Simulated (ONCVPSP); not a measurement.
## LDA (Perdew-Wang 92) ONCV dataset for lutetium (Lu), scalar-relativistic all-electron reference.

- Element: Lu
- Generator: ONCVPSP 4.0.1
- Type: optimised norm-conserving Vanderbilt (ONCV)
- Functional: LDA (Perdew-Wang 92)
- Relativity: scalar-relativistic
- Frozen core: [Kr] 4d10
- Valence charge: 25
- Reference configuration: 4f14 5s2 5p6 5d2 6s1
- Partial waves: 5s+6s: rc 2.25 bohr, ncon 3, nbas 6, qcut 6.8 1/bohr, 2 projectors; 5p: rc 1.75 bohr, ncon 4, nbas 8, qcut 9.6 1/bohr, 2 projectors, debl 1.7 Ha; 5d: rc 3.45 bohr, ncon 5, nbas 9, qcut 5.2 1/bohr, 2 projectors, debl 1.3 Ha; 4f: rc 1.15 bohr, ncon 4, nbas 9, qcut 16.9 1/bohr, local
- Local potential: the f channel
- Core correction: Teter function, fcfact 2.75, rcfact 1.45

Does the generator finish with these settings?

Yes, a potential is produced and its reference levels are reproduced.

Estimate the cutoffs (Ha) at which the residual kinetic energy of the hardest occupied pseudo-wave falls to 1 and 0.1 mHa per electron.

113 Ha and 124 Ha.

Does the potential have ghost states?

Ghosts flagged at negative energy: s at -503.1 eV, p at -189.0 eV; GHOST(+) flagged for d at 28.3 eV. A true bound ghost makes a file unfit for plane-wave use.

Which valence shell sets the plane-wave cutoff?

4f: 113 Ha for 1 mHa per electron, against 25 Ha for 5p.

Its largest configuration-test error is +6.5 meV (4f14 5s2 5p6 5d1 6s2). 2 of 4 tests not solved or not reliable.

Timing: the ONCVPSP run behind this needed 4.5 s of wall time on one thread (processor not recorded).
